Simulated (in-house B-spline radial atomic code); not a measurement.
Radial electron density of the americium ion Am³⁺, [Kr] (4d3/2)3 (4d5/2)5 4f14 5s2 5p6 5d10 5f7 6s2 6p6 7s1. Computed with a B-spline radial code for spherical atoms: Dirac-Hartree-Fock, average of the jj configuration, Fermi nucleus of rms radius 5.9048 fm.

Columns: r (bohr), 4πr²n(r) (electrons per bohr), bar.

```
0.000265    4.317 #
0.000334    6.079 #
0.000421    8.482 ##
 0.00053    11.71 ###
0.000668    16.07 ####
0.000842    21.84 #####
 0.00106    29.33 #######
 0.00134    39.12 #########
 0.00168    50.92 ############
 0.00212    65.59 ################
 0.00267    82.48 ####################
 0.00337    101.1 ########################
 0.00424    119.5 #############################
 0.00534    135.7 ################################
 0.00673    146.7 ###################################
 0.00848    150.1 ####################################
  0.0107    145.6 ###################################
  0.0135    136.5 #################################
   0.017      131 ###############################
  0.0214    137.2 #################################
  0.0269    156.7 #####################################
  0.0339    178.7 ###########################################
  0.0427    184.1 ############################################
  0.0538    166.6 ########################################
  0.0678    148.7 ####################################
  0.0854    158.4 ######################################
   0.108    179.9 ###########################################
   0.136      166 ########################################
   0.171    125.8 ##############################
   0.215    116.4 ############################
   0.271    129.2 ###############################
   0.341    105.3 #########################
    0.43    61.46 ###############
   0.542    45.89 ###########
   0.683    43.61 ##########
    0.86    32.36 ########
    1.08    20.79 #####
    1.36    13.55 ###
    1.72    7.553 ##
    2.17    3.165 #
    2.73    1.173 
    3.44   0.4809 
    4.33   0.1646 
    5.46  0.03016 
    6.87 0.002372 
    8.66 6.16e-05 
    10.9 4.269e-07
```

On this grid the curve has 4 maxima, near 0.00848, 0.0427, 0.108, 0.271 bohr.

The 4d5/2 radial function P(r) = rR(r), positive near the nucleus, with its small component Q(r) (sign convention: Q ≈ (P' + κP/r)/2c):

| r (bohr) | P | Q |
| --- | --- | --- |
| 0.00424 | 0.002318 | -0.0002687 |
| 0.00673 | 0.008266 | -0.0009535 |
| 0.0107 | 0.02831 | -0.003246 |
| 0.017 | 0.09018 | -0.01027 |
| 0.0269 | 0.2545 | -0.02884 |
| 0.0427 | 0.6053 | -0.06878 |
| 0.0678 | 1.068 | -0.1257 |
| 0.108 | 1.039 | -0.148 |
| 0.171 | -0.2512 | -0.0677 |
| 0.271 | -1.796 | 0.04909 |
| 0.43 | -1.495 | 0.05915 |
| 0.683 | -0.3816 | 0.01482 |
| 1.08 | -0.03204 | 0.0009929 |
| 1.72 | -0.002171 | 3.891e-05 |

Timing: the calculation behind this took 2.6 s (wall time) on one thread (processor not recorded).
